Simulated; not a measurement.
Es I, 99 electrons, occupied as [Rn] 5f11 7s1 6f1 (not the ground configuration).

All-electron calculation, scalar-relativistic Kohn-Sham, PBE, spin-polarised, spherical densities, finite nucleus; open shells are filled with parallel spins first (spin-orbit coupling, left out, can overturn this in heavy ions); Fermi nuclear charge, rms radius 5.85 fm (estimated from 0.836 A^(1/3) + 0.57 fm). Program: a radial shooting solver on a logarithmic mesh with Libxc functionals.

Energy parts (Ry):
part                        energy
total                  -67588.7399
kinetic                 82132.7044
electron-nucleus      -173510.4502
Hartree                 24869.0016
exchange-correlation    -1079.9956

Orbitals (lengths in bohr, moments of r in powers of bohr):
orbital  occ.  eigenvalue (Ry)       <r^4>    <1/r>      <r^2>
1s up       1        -10215.72   1.312e-07    140.8  0.0002114
1s down     1        -10215.72   1.312e-07    140.8  0.0002114
2s up       1        -1966.284  0.00001729    33.26   0.003125
2s down     1        -1966.283  0.00001728    33.26   0.003125
2p up       3        -1588.135  0.00001707    26.56   0.002917
2p down     3        -1588.134  0.00001707    26.56   0.002917
3s up       1        -508.1121   0.0006077    12.16    0.02005
3s down     1        -508.0826   0.0006077    12.16    0.02005
3p up       3        -404.8780   0.0007703    10.31    0.02219
3p down     3        -404.8466   0.0007702    10.31    0.02219
3d up       5        -325.1232   0.0006015    9.474    0.01861
3d down     5        -325.0984   0.0006014    9.474    0.01860
4s up       1        -135.0182     0.01183    5.332    0.09107
4s down     1        -134.9993     0.01183    5.331    0.09107
4p up       3        -101.3909     0.01709    4.593     0.1086
4p down     3        -101.3752     0.01709    4.593     0.1086
4d up       5        -71.01386     0.02104    4.144     0.1174
4d down     5        -70.99625     0.02102    4.144     0.1174
4f up       7        -40.10093     0.02164    3.806     0.1117
4f down     7        -40.07272     0.02161    3.806     0.1117
5s up       1        -31.14042      0.1949    2.460     0.3737
5s down     1        -31.05205      0.1941    2.463     0.3730
5p up       3        -20.40863      0.3301    2.093     0.4819
5p down     3        -20.29559      0.3287    2.097     0.4808
5d up       5        -10.08057      0.6411    1.756     0.6529
5d down     5         -9.94857      0.6398    1.759     0.6518
5f up       7         -0.74966       6.454    1.177      1.640
5f down     4         -0.62057       7.081    1.169      1.693
6s up       1         -4.67055       4.798    1.040      1.820
6s down     1         -4.55167       4.873    1.036      1.834
6p up       3         -2.20461       13.70   0.7948      2.988
6p down     3         -2.11282       13.97   0.7897      3.016
6f up       1         -0.03470      114700  0.06777      289.6
7s up       1         -0.58823       293.5   0.3538      13.92
7s down     0         -0.51468       292.4   0.3545      13.87

The highest occupied level is 6f up at -0.472 eV. The configuration is held as typed, so some empty levels lie below it. Summed over all electrons, <r^2> = 357.6 bohr^2, which gives a Langevin (diamagnetic) susceptibility term of -283 x 10^-6 cm^3/mol. Spin moment in Bohr magnetons: 5. The density falls to 0.001 e/bohr^3 at r = 4.37 bohr. The spin density at the nucleus is 292.2 e/bohr^3 (1s 1.0, 2s -1.6, 3s -13.8, 4s 13.1, 5s -46.0, 6s 35.6, 7s 303.9). The electron density at the nucleus is 1.256e+07 e/bohr^3 (large components only).

The calculation behind this needed 0.46 s of wall time on one thread (processor not recorded).
